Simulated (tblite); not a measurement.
Species: C6H14OSi.
Atom-mapped SMILES: `[CH3:1][CH2:2][CH2:3][C@H:4]([SiH3:5])[C:6]([CH3:7])=[O:8]` (hydrogens: H9, H10, H11 on C1; H12, H13 on C2; H14, H15 on C3; H16 on C4; H17, H18, H19 on Si5; H20, H21, H22 on C7)

Structure used (GFN2-xTB), in Å, numbered top down from 1:
```
atom  x, y, z in Å
C1     3.120   -0.458   -0.171
C2     1.657   -0.373   -0.588
C3     0.825    0.413    0.425
C4    -0.643    0.494    0.005
Si5   -1.616    1.668    1.175
C6    -1.318   -0.838    0.099
C7    -2.344   -1.110   -0.976
O8    -1.089   -1.629    0.984
H9     3.209   -0.954    0.792
H10    3.552    0.537   -0.087
H11    3.694   -1.022   -0.903
H12    1.248   -1.381   -0.678
H13    1.584    0.107   -1.568
H14    1.242    1.417    0.531
H15    0.885   -0.084    1.396
H16   -0.713    0.871   -1.019
H17   -0.982    2.984    1.082
H18   -1.562    1.156    2.539
H19   -3.002    1.751    0.707
H20   -2.987   -0.244   -1.115
H21   -2.941   -1.981   -0.715
H22   -1.828   -1.305   -1.915
```

Method: GFN2-xTB as coded in tblite; computed harmonic values from a numerical Hessian at the method's own geometry, unscaled. The method is semi-empirical: single wavenumbers can be off by several per cent or more. Modes of hydrogen on silicon can be 10 to 20 % off. One conformer, not necessarily the lowest.

Harmonic wavenumbers (cm⁻¹): 57.4, 73.4, 77.5, 107.3, 116.2, 131.1, 154.8, 231.2, 251.8, 301.4, 323.8, 445.4, 508.0, 536.6, 566.2, 609.3, 746.8, 768.5, 774.0, 778.8, 789.8, 849.9, 929.0, 941.6, 973.2, 987.3, 1065.2, 1097.1, 1098.8, 1128.2, 1142.1, 1168.0, 1235.4, 1281.3, 1295.9, 1327.2, 1367.1, 1367.3, 1414.7, 1457.5, 1466.1, 1479.3, 1495.8, 1503.4, 1505.5, 1741.7, 2253.5, 2265.4, 2322.0, 2938.5, 2952.8, 2961.3, 2982.7, 2992.7, 3016.0, 3028.2, 3033.8, 3034.6, 3040.3, 3050.6.

A = 2023, B = 1072, C = 824.7 MHz; mass 130.081 u (most abundant isotopes); point group C1, symmetry number 1.

Zero-point energy?

Half the sum of the wavenumbers: 39770 cm⁻¹ = 113.71 kcal/mol.

Give the ideal-gas entropy at 400 K and 1 bar in the rigid-rotor, harmonic-oscillator model (classical rotation).

Translation 41.99, rotation 30.45, vibration 48.14: S = 120.6 cal/(mol K).

And Cp and H(400 K) − H(0)?

Cp = 54.27 cal/(mol K), of which vibrations give 46.32 (their classical limit is 60 R = 119.2); H(400 K) − H(0) = 12.90 kcal/mol without the zero-point energy, 9.72 from vibrations.

How do the functions run with temperature in this model?

```tsv
T (K)	S (cal/(mol K))	Cp (cal/(mol K))	H − H(0) (kcal/mol)	G − H(0) (kcal/mol)	ln q(vib)
150	82.8	27.4	2.74	-9.69	3.97
250	99.2	37.8	5.99	-18.82	7.30
298.15	106.3	43.2	7.94	-23.76	8.83
600	146.2	72.1	25.64	-62.05	17.97
900	179.1	90.0	50.18	-110.99	26.36
```

q(vib) and H(0) count from the zero-point level.

Which modes carry the vibrational entropy at 400 K?

57.4 cm⁻¹: 5.13; 73.4 cm⁻¹: 4.64; 77.5 cm⁻¹: 4.53; 107.3 cm⁻¹: 3.89; 116.2 cm⁻¹: 3.74; 131.1 cm⁻¹: 3.50 cal/(mol K); the other 54 give 22.72 together.

Hindered rotation and anharmonicity are outside this model. Other conformers, if any are populated, would add a mixing term that is left out. The structure is chiral; the term R ln 2 for an equal mix with its mirror image is left out.

The run took 1.6 s on one thread, Arm Neoverse N1 (aarch64) (shared host). This covers the Hessian and the dipole derivatives.
